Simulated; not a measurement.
Species: Ds. Configuration: [Rn] 5f14 6d7 7s1 7d2 (a chosen configuration; the ground configuration is not known).

All-electron calculation, Dirac Kohn-Sham, LDA (Slater exchange, Perdew-Wang correlation), spin-unpolarised, spherical densities, point nucleus; open shells fill j = l - 1/2 first. Program: a radial shooting solver on a logarithmic mesh with Libxc functionals.

Energy parts (eV):
total: -1229182.62
kinetic: 1755436.95
electron-nucleus: -3406157.38
Hartree: 439418.84
exchange-correlation: -17881.03

Orbitals (lengths in bohr, moments of r in powers of bohr; r(max) is where P^2 peaks):
| orbital | occ. | eigenvalue (eV) | r(max) | <r^2> |
|---|---|---|---|---|
| 1s1/2 | 2 | -183366.5 | 0.005471 | 0.0001483 |
| 2s1/2 | 2 | -36938.35 | 0.03566 | 0.002118 |
| 2p1/2 | 2 | -35761.07 | 0.02364 | 0.001385 |
| 2p3/2 | 4 | -25938.72 | 0.03535 | 0.002538 |
| 3s1/2 | 2 | -9840.483 | 0.1026 | 0.01400 |
| 3p1/2 | 2 | -9318.514 | 0.09377 | 0.01232 |
| 3p3/2 | 4 | -6952.463 | 0.1165 | 0.01832 |
| 3d3/2 | 4 | -6211.692 | 0.08817 | 0.01343 |
| 3d5/2 | 6 | -5800.191 | 0.09377 | 0.01495 |
| 4s1/2 | 2 | -2782.213 | 0.2274 | 0.06315 |
| 4p1/2 | 2 | -2538.329 | 0.2223 | 0.06169 |
| 4p3/2 | 4 | -1869.171 | 0.2643 | 0.08614 |
| 4d3/2 | 4 | -1511.386 | 0.2502 | 0.08202 |
| 4d5/2 | 6 | -1401.870 | 0.2611 | 0.08901 |
| 4f5/2 | 6 | -931.3009 | 0.2138 | 0.07677 |
| 4f7/2 | 8 | -899.3286 | 0.2184 | 0.07985 |
| 5s1/2 | 2 | -712.7987 | 0.4542 | 0.2460 |
| 5p1/2 | 2 | -607.0021 | 0.4601 | 0.2574 |
| 5p3/2 | 4 | -417.5919 | 0.5398 | 0.3575 |
| 5d3/2 | 4 | -269.8714 | 0.5598 | 0.4079 |
| 5d5/2 | 6 | -242.9732 | 0.5827 | 0.4443 |
| 6s1/2 | 2 | -131.5434 | 0.9103 | 1.055 |
| 6p1/2 | 2 | -95.1823 | 0.9626 | 1.229 |
| 5f5/2 | 6 | -70.7235 | 0.6352 | 0.6482 |
| 5f7/2 | 8 | -65.3550 | 0.6484 | 0.6816 |
| 6p3/2 | 4 | -57.9518 | 1.162 | 1.860 |
| 6d3/2 | 4 | -18.7985 | 1.419 | 3.344 |
| 7s1/2 | 1 | -17.4928 | 2.106 | 6.330 |
| 6d5/2 | 3 | -15.9617 | 1.505 | 3.835 |
| 7d3/2 | 2 | -1.2194 | 5.906 | 56.98 |
| 7d5/2 | 0 | -1.1117 | 6.253 | 62.68 |

The highest occupied level is 7d3/2 at -1.219 eV. The density falls to 0.001 e/bohr^3 at r = 5.12 bohr. Summed over all electrons, <r^2> = 176.1 bohr^2, which gives a Langevin (diamagnetic) susceptibility term of -139 x 10^-6 cm^3/mol.

The run behind this needed 0.19 s of wall time on one thread (processor not recorded).
